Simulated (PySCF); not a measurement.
A PySCF script (with the pyscf-properties extension) for the NMR shieldings of `InChI=1S/C6H9Cl/c1-5-2-6(7,3-5)4-5/h2-4H2,1H3/t5-,6-`, on a GFN2-xTB geometry:

```python
import basis_set_exchange as bse
import numpy as np
from pyscf import gto, dft
from pyscf.prop import nmr

atoms = """
C     1.702007    0.880130   -0.118285
C     0.372590    0.193314   -0.026685
C    -0.196264   -0.574844    1.187858
C    -1.258492   -0.649010    0.085425
Cl   -2.811485   -1.451514    0.193000
C    -0.139108   -0.964883   -0.912875
C    -1.021691    0.841186   -0.184169
H     2.505947    0.163857    0.036722
H     1.775898    1.657508    0.639054
H     1.823465    1.335472   -1.098823
H    -0.447324    0.009122    2.069301
H     0.293383   -1.506854    1.457368
H     0.355040   -1.926660   -0.803289
H    -0.337389   -0.738955   -1.957255
H    -1.288745    1.207983   -1.171766
H    -1.335433    1.533092    0.593009
"""
names = dict.fromkeys(["C", "Cl", "H"], "pcSseg-1")
basis = {el: gto.basis.parse(bse.get_basis(n, elements=[el], fmt="nwchem")) for el, n in names.items()}
mol = gto.M(atom=atoms, basis=basis, charge=0, verbose=0)
mf = dft.RKS(mol, xc="PBE0")
mf.grids.level = 2
mf.grids.alignment = dft.numint.BLKSIZE   # the property module wants whole blocks of grid points
mf.conv_tol = 1e-9
mf.kernel()

calc = nmr.RKS(mf)   # GIAO
C = mf.mo_coeff
Co = C[:, mf.mo_occ > 0]
resp = mf.gen_response(singlet=True, hermi=2)
def vind(x):   # induced exchange potential for any number of trial vectors
    d = np.einsum("pi,xij,qj->xpq", C, 2 * x.reshape(-1, C.shape[1], Co.shape[1]), Co, optimize=True)
    return np.einsum("xpq,pi,qj->xij", resp(d - d.transpose(0, 2, 1)), C, Co, optimize=True).ravel()
mo1, _ = nmr.rhf.solve_mo1(calc, with_cphf=vind)
sigma = calc.kernel(mo1)
for i, s in enumerate(sigma):   # ppm
    print("%2d %-2s %9.2f" % (i, mol.atom_pure_symbol(i), np.trace(s) / 3))
```

**Question.** What does it print?

**Answer.** 
```
 0 C     168.40
 1 C     153.45
 2 C     126.63
 3 C     135.12
 4 Cl    778.41
 5 C     126.67
 6 C     126.67
 7 H      30.36
 8 H      30.36
 9 H      30.35
10 H      30.01
11 H      30.01
12 H      30.01
13 H      30.01
14 H      30.00
15 H      30.01
```

These numbers come from an equivalent density-fitted implementation of the same equations, which agrees with the script to about 0.01 ppm for H and up to a few tenths of a ppm for heavy atoms, so last digits may differ.

Size and cost of the density-fitted run: 171 basis functions, 24 s wall time on 1 thread of an Arm Neoverse V1, shared host.
